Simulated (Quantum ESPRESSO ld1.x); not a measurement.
All-electron atom: Rn I in [Rn] (the NIST ground configuration). Method: Dirac Kohn-Sham, exchange-only PBE, spin-unpolarised, spherical densities, point nucleus; computed with ld1.x of Quantum ESPRESSO 7.5.

Normalised radial functions P(r) = r R(r) (large component), r in bohr:

| r | 5p1/2 | 6p3/2 |
|---|---|---|
| 0.003131 | 0.0535 | 0.0054 |
| 0.003645 | 0.0633 | 0.0071 |
| 0.004244 | 0.0749 | 0.0092 |
| 0.00494 | 0.0888 | 0.0119 |
| 0.005751 | 0.1053 | 0.0153 |
| 0.006749 | 0.1258 | 0.0198 |
| 0.007857 | 0.1485 | 0.0251 |
| 0.009147 | 0.1746 | 0.0317 |
| 0.01065 | 0.2038 | 0.0394 |
| 0.0124 | 0.2358 | 0.0486 |
| 0.01443 | 0.2696 | 0.0589 |
| 0.0168 | 0.3032 | 0.0703 |
| 0.01956 | 0.3340 | 0.0821 |
| 0.02277 | 0.3579 | 0.0935 |
| 0.02651 | 0.3696 | 0.1030 |
| 0.03086 | 0.3629 | 0.1089 |
| 0.03621 | 0.3282 | 0.1086 |
| 0.04216 | 0.2625 | 0.0997 |
| 0.04908 | 0.1613 | 0.0800 |
| 0.05713 | 0.0262 | 0.0484 |
| 0.06651 | -0.1332 | 0.0056 |
| 0.07743 | -0.2972 | -0.0447 |
| 0.09014 | -0.4359 | -0.0952 |
| 0.1049 | -0.5124 | -0.1351 |
| 0.1222 | -0.4915 | -0.1523 |
| 0.1422 | -0.3516 | -0.1359 |
| 0.1669 | -0.0840 | -0.0777 |
| 0.1943 | 0.2370 | 0.0094 |
| 0.2262 | 0.5399 | 0.1076 |
| 0.2633 | 0.7267 | 0.1873 |
| 0.3066 | 0.7153 | 0.2177 |
| 0.3569 | 0.4747 | 0.1788 |
| 0.4155 | 0.0453 | 0.0718 |
| 0.4837 | -0.4693 | -0.0777 |
| 0.5631 | -0.9365 | -0.2251 |
| 0.6555 | -1.2417 | -0.3208 |
| 0.7631 | -1.3268 | -0.3270 |
| 0.8955 | -1.1944 | -0.2234 |
| 1.043 | -0.9341 | -0.0392 |
| 1.214 | -0.6378 | 0.1867 |
| 1.413 | -0.3799 | 0.4059 |
| 1.645 | -0.1963 | 0.5771 |
| 1.915 | -0.0870 | 0.6759 |
| 2.229 | -0.0326 | 0.6960 |
| 2.595 | -0.0101 | 0.6483 |
| 3.021 | -0.0025 | 0.5542 |
| 3.517 | -0.0005 | 0.4386 |
| 4.127 | -0.0001 | 0.3169 |
| 4.805 | 0.0000 | 0.2159 |
| 5.594 | 0.0000 | 0.1356 |
| 6.512 | 0.0000 | 0.0773 |
| 7.581 | 0.0000 | 0.0393 |
| 8.826 | 0.0000 | 0.0175 |

5p1/2: eigenvalue -150.41 eV, 3 radial nodes at r = 0.0587, 0.174, 0.421 bohr, <r> = 0.812 bohr, 90 % of the charge inside 1.16 bohr. 6p3/2: eigenvalue -5.904 eV, 4 radial nodes at r = 0.0677, 0.191, 0.448, 1.07 bohr, <r> = 2.65 bohr, 90 % of the charge inside 4.00 bohr.

Run time: the run behind this took 0.81 s (wall time) on one thread (processor not recorded).
